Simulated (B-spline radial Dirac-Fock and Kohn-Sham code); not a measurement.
**Subshell photoionisation cross sections of Mt⁴⁺ against photon energy**

System: Mt⁴⁺, [Rn] 5f14 6d5 (predicted ground configuration).

Input file task.json (cfg lists n, l and occupation; rrms is the nuclear radius in fm):

```json
{"items": [{
  "Z": 109,
  "q": 4,
  "cfg": [[1, 0, 2], [2, 0, 2], [2, 1, 6], [3, 0, 2], [3, 1, 6], [3, 2, 10], [4, 0, 2], [4, 1, 6], [4, 2, 10], [4, 3, 14], [5, 0, 2], [5, 1, 6], [5, 2, 10], [5, 3, 14], [6, 0, 2], [6, 1, 6], [6, 2, 5]],
  "A": 277,
  "rrms": 6.0196,
  "do": ["binding", "quiet", "photo", "scan"],
  "hv": [30.7, 31.0, 45.6, 48.9, 109.0, 127.0, 254.0, 281.0, 555.0, 617.0, 658.0, 1340.0, 2000.0, 2140.0, 2750.0, 2980.0, 4300.0, 4800.0, 7740.0, 10800.0, 19200.0, 25900.0, 133000.0, 143000.0]
}]}
```

Command: `python xray_run.py task.json out`

Level of theory: the independent-particle Dirac-Slater model, thresholds from Dirac-Fock; a radial atomic solver. Values are in kb per electron; a dash marks an energy below the computed threshold.

```
hν (eV)      2s     3d3/2    4p1/2     5f7/2        6s
    109       –         –        –      1100         –
    127       –         –        –      1980         –
    254       –         –        –      47.5      28.0
    281       –         –        –      16.4      22.9
    555       –         –        –      44.0      7.25
    617       –         –        –      44.0      6.18
    658       –         –        –      43.1      5.62
   1340       –         –        –      16.9      1.96
   2000       –         –        –      7.01      1.06
   2140       –         –        –      5.93     0.958
   2750       –         –     4.00      3.08     0.651
   2980       –         –     3.95      2.46     0.575
   4300       –         –     3.42     0.836     0.320
   4800       –         –     3.16     0.592     0.267
   7740       –      13.3     1.93     0.119     0.120
  10800       –      5.10     1.21    0.0355    0.0676
  19200       –     0.857    0.461   0.00375    0.0237
  25900       –     0.320    0.259   0.00109    0.0134
 133000  0.0870   0.00103  0.00609  8.71e-07  0.000414
 143000  0.0737  0.000799  0.00508  6.36e-07  0.000351
```

At 143000 eV the multipoles beyond E1 give 9.1 % of 2s, 61.5 % of 3d3/2, 29.3 % of 4p1/2, 78.6 % of 5f7/2, 11.4 % of 6s.

Run: 6.6 s of CPU time on 1 thread of Neoverse-V2 (shared host), peak memory 0.49 GiB.
